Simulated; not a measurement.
Cf2.75+, 95.25 electrons, occupied as [Xe] 4f14 5d10 5f(up 5, down 5) 6p6 6s(up 1, down 0.25) (fractional occupations, a model configuration). All-electron calculation, scalar-relativistic Kohn-Sham, r2SCAN, spin-polarised, spherical densities, finite nucleus; meta-GGA in the generalised Kohn-Sham scheme; Fermi nuclear charge, rms radius 5.84 fm (estimated from 0.836 A^(1/3) + 0.57 fm). Program: a radial shooting solver on a logarithmic mesh with Libxc functionals.

Normalised radial functions P(r) = r R(r), r in bohr:

r	5d down	6s up	6p up
0.001649	0.0001	0.1089	0.0063
0.002561	0.0004	0.1308	0.0124
0.003976	0.0014	0.1441	0.0241
0.006173	0.0044	0.1348	0.0456
0.009509	0.0131	0.0843	0.0804
0.01476	0.0382	-0.0227	0.1296
0.02292	0.1025	-0.1584	0.1727
0.0356	0.2395	-0.2080	0.1509
0.05527	0.4427	-0.0226	-0.0058
0.08513	0.5299	0.2695	-0.2152
0.1322	0.1360	0.1291	-0.1397
0.2052	-0.6221	-0.3846	0.2708
0.3187	-0.5057	-0.0192	0.1514
0.4948	0.7925	0.5934	-0.4656
0.7622	1.3111	-0.2940	-0.0768
1.183	0.6168	-1.0655	0.8281
1.838	0.1039	-0.5816	0.7858
2.853	0.0049	-0.0964	0.2541
4.43	0.0000	-0.0035	0.0246

5d down: eigenvalue -153.81 eV, 2 radial nodes at r = 0.143, 0.386 bohr, <r> = 0.773 bohr, 90 % of the charge inside 1.12 bohr. 6s up: eigenvalue -82.467 eV, 5 radial nodes at r = 0.0137, 0.0571, 0.147, 0.322, 0.690 bohr, <r> = 1.30 bohr, 90 % of the charge inside 1.85 bohr. 6p up: eigenvalue -49.160 eV, 4 radial nodes at r = 0.0546, 0.155, 0.353, 0.789 bohr, <r> = 1.60 bohr, 90 % of the charge inside 2.30 bohr.

The run behind this took 0.29 s of wall time on one thread (processor not recorded).
